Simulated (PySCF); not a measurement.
PySCF input for B2F3, SMILES F[B]B(F)F (connectivity only; charge and spin as stated), charge +1, multiplicity 1, r2SCAN/def2-TZVPD. Geometry: PBE0-D3(BJ)/def2-SVP. The multiplicity is an assumed one; other spin states were not compared. The isomer is the one that the SMILES or the coordinates give; other isomers of the formula were not compared. One conformer was computed; it need not be the lowest.

```python
import numpy as np
from pyscf import gto, scf, dft, lo
from pyscf.data import radii
from pyscf.prop.polarizability import rks as pol

mol = gto.M(
    atom='''
    F     0.00000000    0.00000000    2.29498280
    B    -0.00000000    0.00000000    1.07440108
    B    -0.00000000   -0.00000000   -0.69567668
    F     0.00000000   -1.15502587   -1.25269262
    F     0.00000000    1.15502587   -1.25269262
    ''',
    basis='def2-TZVPD',
    charge=1,
    spin=0,
    symmetry=True,
    max_memory=1600,
    verbose=4,
)
mf = dft.RKS(mol, xc='r2scan').density_fit(auxbasis='def2-universal-jkfit')
mf.grids.level = 4
mf.conv_tol = 1e-10
mf.max_cycle = 100
mf.kernel()
mf.analyze()

# [left out here: the lines that compute and print the populations, bond orders and multipoles]
```

Log of the run:

```
PySCF version 2.14.0

[INPUT] verbose = 4
[INPUT] num. atoms = 5
[INPUT] num. electrons = 36
[INPUT] charge = 1
[INPUT] spin (= nelec alpha-beta = 2S) = 0
[INPUT] symmetry True subgroup None
[INPUT] Mole.unit = angstrom
[INPUT] Symbol           X                Y                Z      unit          X                Y                Z       unit  Magmom
[INPUT]  1 F      0.000000000000   0.000000000000   2.294982800000 AA    0.000000000000   0.000000000000   4.336888952587 Bohr   0.0
[INPUT]  2 B      0.000000000000   0.000000000000   1.074401080000 AA    0.000000000000   0.000000000000   2.030323789137 Bohr   0.0
[INPUT]  3 B      0.000000000000   0.000000000000  -0.695676680000 AA    0.000000000000   0.000000000000  -1.314638396447 Bohr   0.0
[INPUT]  4 F      0.000000000000  -1.155025870000  -1.252692620000 AA    0.000000000000  -2.182682561087  -2.367245970064 Bohr   0.0
[INPUT]  5 F      0.000000000000   1.155025870000  -1.252692620000 AA    0.000000000000   2.182682561087  -2.367245970064 Bohr   0.0

nuclear repulsion = 131.950512853336
point group symmetry = C2v
symmetry origin: [0.000000e+00 0.000000e+00 2.042947e-09]
symmetry axis x: [1. 0. 0.]
symmetry axis y: [0. 1. 0.]
symmetry axis z: [0. 0. 1.]
num. orbitals of irrep A1 = 79
num. orbitals of irrep A2 = 25
num. orbitals of irrep B1 = 38
num. orbitals of irrep B2 = 52
number of shells = 68
number of NR pGTOs = 269
number of NR cGTOs = 194
basis = def2-TZVPD
ecp = {}


[settings echo left out]
init E= -349.897786623353
HOMO (A1) = -0.390130868682373  LUMO (B1) = -0.133582543262935  gap/eV = 6.98104
cycle= 1 E= -348.92345095032  delta_E= 0.974  |g|= 0.765  |ddm|= 2.12
HOMO (B2) = -0.537174866628938  LUMO (B1) = -0.429824815316844  gap/eV = 2.92114
cycle= 2 E= -348.534559954555  delta_E= 0.389  |g|= 1.73  |ddm|= 1.41
HOMO (A1) = -0.617470231807236  LUMO (B1) = -0.395712172286925  gap/eV = 6.03434
cycle= 3 E= -349.024470800582  delta_E= -0.49  |g|= 0.0742  |ddm|= 0.814
[...]
MO #138 (A1 #58), energy= 2.89180569550431 occ= 0
MO #139 (B2 #36), energy= 2.92921645941642 occ= 0
MO #140 (A1 #59), energy= 3.00546420728743 occ= 0
MO #141 (B2 #37), energy= 3.03599090274408 occ= 0
MO #142 (B1 #29), energy= 3.36946368879746 occ= 0
MO #143 (A2 #18), energy= 3.49757006402711 occ= 0
MO #144 (A1 #60), energy= 3.57551264190131 occ= 0
MO #145 (B1 #30), energy= 3.68561787269864 occ= 0
MO #146 (B2 #38), energy= 3.77652530852881 occ= 0
MO #147 (B2 #39), energy= 3.79354826208135 occ= 0
MO #148 (A1 #61), energy= 3.95061773179787 occ= 0
MO #149 (A1 #62), energy= 4.02502705738513 occ= 0
MO #150 (B2 #40), energy= 4.14411491763154 occ= 0
MO #151 (A1 #63), energy= 4.68103797459172 occ= 0
MO #152 (B2 #41), energy= 4.68630727023059 occ= 0
MO #153 (A1 #64), energy= 4.77442401578683 occ= 0
MO #154 (B1 #31), energy= 6.60858926522801 occ= 0
MO #155 (B2 #42), energy= 6.60896511233506 occ= 0
MO #156 (A2 #19), energy= 6.694061589226 occ= 0
MO #157 (B2 #43), energy= 6.70479763149388 occ= 0
MO #158 (B1 #32), energy= 6.71976480166941 occ= 0
MO #159 (A1 #65), energy= 6.72228877791206 occ= 0
MO #160 (A2 #20), energy= 6.74911546903245 occ= 0
MO #161 (A1 #66), energy= 6.78887556380136 occ= 0
MO #162 (A2 #21), energy= 6.83976386769707 occ= 0
MO #163 (B1 #33), energy= 6.887004987065 occ= 0
MO #164 (B2 #44), energy= 6.89090661192204 occ= 0
MO #165 (A1 #67), energy= 6.91225760742863 occ= 0
MO #166 (A1 #68), energy= 6.98510373614934 occ= 0
MO #167 (B2 #45), energy= 7.00470026816662 occ= 0
MO #168 (B1 #34), energy= 7.00905842349283 occ= 0
MO #169 (B1 #35), energy= 7.04993232482125 occ= 0
MO #170 (B2 #46), energy= 7.07538585243564 occ= 0
MO #171 (A2 #22), energy= 7.13817694928981 occ= 0
MO #172 (A1 #69), energy= 7.17949592353171 occ= 0
MO #173 (A1 #70), energy= 7.30267232146138 occ= 0
MO #174 (B2 #47), energy= 7.45446312057658 occ= 0
MO #175 (A2 #23), energy= 8.22667309830427 occ= 0
MO #176 (A1 #71), energy= 8.24479886119071 occ= 0
MO #177 (A2 #24), energy= 8.33034294436989 occ= 0
MO #178 (B1 #36), energy= 8.36137064928031 occ= 0
MO #179 (A1 #72), energy= 8.4071876447514 occ= 0
MO #180 (B2 #48), energy= 8.41675198182828 occ= 0
MO #181 (B1 #37), energy= 8.6408889093529 occ= 0
MO #182 (B1 #38), energy= 8.68361645152594 occ= 0
MO #183 (B2 #49), energy= 8.68775792783326 occ= 0
MO #184 (A2 #25), energy= 8.72600661826627 occ= 0
MO #185 (A1 #73), energy= 8.73164973214528 occ= 0
MO #186 (B2 #50), energy= 8.80421172129146 occ= 0
MO #187 (A1 #74), energy= 8.89056725118466 occ= 0
MO #188 (A1 #75), energy= 8.97509034914228 occ= 0
MO #189 (B2 #51), energy= 9.17027171090285 occ= 0
MO #190 (A1 #76), energy= 14.87704620729 occ= 0
MO #191 (A1 #77), energy= 15.4905791624425 occ= 0
MO #192 (B2 #52), energy= 57.5199401219406 occ= 0
MO #193 (A1 #78), energy= 57.5822935899819 occ= 0
MO #194 (A1 #79), energy= 57.6576226817221 occ= 0
 ** Mulliken pop on meta-lowdin orthogonal AOs  **
 ** Mulliken pop  **
pop of  0 F 1s            1.99996
pop of  0 F 2s            1.72938
pop of  0 F 3s            0.00227
pop of  0 F 4s            0.00069
pop of  0 F 5s            0.00031
pop of  0 F 6s            0.00024
pop of  0 F 2px           1.75335
pop of  0 F 2py           1.75901
pop of  0 F 2pz           1.74284
pop of  0 F 3px           0.00324
pop of  0 F 3py           0.00331
pop of  0 F 3pz           0.00096
pop of  0 F 4px           0.00110
pop of  0 F 4py           0.00112
pop of  0 F 4pz           0.00080
pop of  0 F 5px           0.00022
pop of  0 F 5py           0.00028
pop of  0 F 5pz           0.00057
pop of  0 F 3dxy          0.00000
pop of  0 F 3dyz          0.00355
pop of  0 F 3dz^2         0.00960
pop of  0 F 3dxz          0.00356
pop of  0 F 3dx2-y2       0.00000
pop of  0 F 4dxy          0.00000
pop of  0 F 4dyz          0.00056
pop of  0 F 4dz^2         0.00302
pop of  0 F 4dxz          0.00054
pop of  0 F 4dx2-y2       0.00000
pop of  0 F 5dxy          0.00000
pop of  0 F 5dyz          0.00001
pop of  0 F 5dz^2         0.00035
pop of  0 F 5dxz          0.00001
pop of  0 F 5dx2-y2       0.00000
pop of  0 F 4f-3          0.00000
pop of  0 F 4f-2          0.00000
pop of  0 F 4f-1          0.00014
pop of  0 F 4f+0          0.00049
pop of  0 F 4f+1          0.00014
pop of  0 F 4f+2          0.00000
pop of  0 F 4f+3          0.00000
pop of  1 B 1s            1.99976
pop of  1 B 2s            0.97319
pop of  1 B 3s            0.00756
pop of  1 B 4s            0.00067
pop of  1 B 5s            0.00135
pop of  1 B 6s            0.00018
pop of  1 B 2px           0.23114
pop of  1 B 2py           0.23992
pop of  1 B 2pz           0.75872
pop of  1 B 3px           0.00911
pop of  1 B 3py           0.00962
pop of  1 B 3pz           0.01183
pop of  1 B 4px           0.00031
pop of  1 B 4py           0.00030
pop of  1 B 4pz           0.00457
pop of  1 B 3dxy          0.00014
pop of  1 B 3dyz          0.00159
pop of  1 B 3dz^2         0.00227
pop of  1 B 3dxz          0.00070
pop of  1 B 3dx2-y2       0.00013
pop of  1 B 4dxy          0.00004
pop of  1 B 4dyz          0.00334
pop of  1 B 4dz^2         0.00058
pop of  1 B 4dxz          0.00265
pop of  1 B 4dx2-y2       0.00002
pop of  1 B 5dxy          0.00000
pop of  1 B 5dyz          0.00219
pop of  1 B 5dz^2         0.00152
pop of  1 B 5dxz          0.00232
pop of  1 B 5dx2-y2       0.00003
pop of  1 B 4f-3          0.00000
pop of  1 B 4f-2          0.00006
pop of  1 B 4f-1          0.00098
pop of  1 B 4f+0          0.00271
pop of  1 B 4f+1          0.00071
pop of  1 B 4f+2          0.00006
pop of  1 B 4f+3          0.00000
pop of  2 B 1s            1.99968
pop of  2 B 2s            0.60996
pop of  2 B 3s            0.00770
pop of  2 B 4s            0.00086
pop of  2 B 5s            0.00191
pop of  2 B 6s            0.00008
pop of  2 B 2px           0.38715
pop of  2 B 2py           0.55036
pop of  2 B 2pz           0.70732
pop of  2 B 3px           0.00928
pop of  2 B 3py           0.01438
pop of  2 B 3pz           0.01144
pop of  2 B 4px           0.00010
pop of  2 B 4py           0.00605
pop of  2 B 4pz           0.00384
pop of  2 B 3dxy          0.00455
pop of  2 B 3dyz          0.00246
pop of  2 B 3dz^2         0.00432
pop of  2 B 3dxz          0.00026
pop of  2 B 3dx2-y2       0.00167
pop of  2 B 4dxy          0.00129
pop of  2 B 4dyz          0.00151
pop of  2 B 4dz^2         0.00207
pop of  2 B 4dxz          0.00094
pop of  2 B 4dx2-y2       0.00044
pop of  2 B 5dxy          0.00052
pop of  2 B 5dyz          0.00135
pop of  2 B 5dz^2         0.00201
pop of  2 B 5dxz          0.00113
pop of  2 B 5dx2-y2       0.00041
pop of  2 B 4f-3          0.00080
pop of  2 B 4f-2          0.00006
pop of  2 B 4f-1          0.00029
pop of  2 B 4f+0          0.00076
pop of  2 B 4f+1          0.00009
pop of  2 B 4f+2          0.00077
pop of  2 B 4f+3          0.00088
pop of  3 F 1s            1.99996
pop of  3 F 2s            1.76130
pop of  3 F 3s            0.00255
pop of  3 F 4s            0.00062
pop of  3 F 5s            0.00043
pop of  3 F 6s            0.00041
pop of  3 F 2px           1.78475
pop of  3 F 2py           1.76044
pop of  3 F 2pz           1.84482
pop of  3 F 3px           0.00245
pop of  3 F 3py           0.00139
pop of  3 F 3pz           0.00405
pop of  3 F 4px           0.00114
pop of  3 F 4py           0.00080
pop of  3 F 4pz           0.00075
pop of  3 F 5px           0.00034
pop of  3 F 5py           0.00075
pop of  3 F 5pz           0.00034
pop of  3 F 3dxy          0.00206
pop of  3 F 3dyz          0.00416
pop of  3 F 3dz^2         0.00166
pop of  3 F 3dxz          0.00076
pop of  3 F 3dx2-y2       0.00390
pop of  3 F 4dxy          0.00029
pop of  3 F 4dyz          0.00123
pop of  3 F 4dz^2         0.00044
pop of  3 F 4dxz          0.00025
pop of  3 F 4dx2-y2       0.00130
pop of  3 F 5dxy          0.00003
pop of  3 F 5dyz          0.00033
pop of  3 F 5dz^2         0.00011
pop of  3 F 5dxz          0.00006
pop of  3 F 5dx2-y2       0.00033
pop of  3 F 4f-3          0.00012
pop of  3 F 4f-2          0.00004
pop of  3 F 4f-1          0.00007
pop of  3 F 4f+0          0.00008
pop of  3 F 4f+1          0.00000
pop of  3 F 4f+2          0.00017
pop of  3 F 4f+3          0.00005
pop of  4 F 1s            1.99996
pop of  4 F 2s            1.76130
pop of  4 F 3s            0.00255
pop of  4 F 4s            0.00062
pop of  4 F 5s            0.00043
pop of  4 F 6s            0.00041
pop of  4 F 2px           1.78475
pop of  4 F 2py           1.76044
pop of  4 F 2pz           1.84482
pop of  4 F 3px           0.00245
pop of  4 F 3py           0.00139
pop of  4 F 3pz           0.00405
pop of  4 F 4px           0.00114
pop of  4 F 4py           0.00080
pop of  4 F 4pz           0.00075
pop of  4 F 5px           0.00034
pop of  4 F 5py           0.00075
pop of  4 F 5pz           0.00034
pop of  4 F 3dxy          0.00206
pop of  4 F 3dyz          0.00416
pop of  4 F 3dz^2         0.00166
pop of  4 F 3dxz          0.00076
pop of  4 F 3dx2-y2       0.00390
pop of  4 F 4dxy          0.00029
pop of  4 F 4dyz          0.00123
pop of  4 F 4dz^2         0.00044
pop of  4 F 4dxz          0.00025
pop of  4 F 4dx2-y2       0.00130
pop of  4 F 5dxy          0.00003
pop of  4 F 5dyz          0.00033
pop of  4 F 5dz^2         0.00011
pop of  4 F 5dxz          0.00006
pop of  4 F 5dx2-y2       0.00033
pop of  4 F 4f-3          0.00012
pop of  4 F 4f-2          0.00004
pop of  4 F 4f-1          0.00007
pop of  4 F 4f+0          0.00008
pop of  4 F 4f+1          0.00000
pop of  4 F 4f+2          0.00017
pop of  4 F 4f+3          0.00005
 [note: PySCF takes these on meta-Lowdin orbitals]
 ** Mulliken atomic charges  **
charge of    0F =     -0.02162
charge of    1B =      0.72977
charge of    2B =      0.66133
charge of    3F =     -0.18474
charge of    4F =     -0.18474

WARN: System has nonzero charge 1; the dipole moment is origin-dependent.
Location of origin: [0. 0. 0.]

Dipole moment(X, Y, Z, Debye):  0.00000,  0.00000,  3.43313
Mulliken charges [-0.0331  0.769   0.6108 -0.1733 -0.1733] spin [0. 0. 0. 0. 0.]
lowdin charges [ 0.4445  0.3895 -0.5033  0.3347  0.3347] spin [0. 0. 0. 0. 0.]
meta_lowdin charges [-0.0216  0.7298  0.6613 -0.1847 -0.1847] spin [0. 0. 0. 0. 0.]
IAO charges [-0.0685  0.7797  0.7275 -0.2193 -0.2193] spin [0. 0. 0. 0. 0.]
bond order F1-B2: Mayer 1.451, Wiberg (Lowdin) 2.572
bond order F1-B3: Mayer -0.051, Wiberg (Lowdin) 0.204
bond order B2-B3: Mayer 0.864, Wiberg (Lowdin) 0.736
bond order B2-F4: Mayer 0.078, Wiberg (Lowdin) 0.276
bond order B3-F4: Mayer 1.261, Wiberg (Lowdin) 2.251
bond order B2-F5: Mayer 0.078, Wiberg (Lowdin) 0.276
bond order B3-F5: Mayer 1.261, Wiberg (Lowdin) 2.251
bond order F4-F5: Mayer 0.043, Wiberg (Lowdin) 0.333
dipole / D [ 0.     -0.      3.4331] traceless quadrupole (Buckingham) / D A [[-1.2929  0.      0.    ]
 [ 0.     -4.6474 -0.    ]
 [ 0.     -0.      5.9402]]
ESP charges [ 0.1087  0.521   0.6738 -0.1517 -0.1517]
Isotropic polarizability 23.6836268459
Polarizability anisotropy 9.56767115732
```

The calculation finished and met its thresholds.
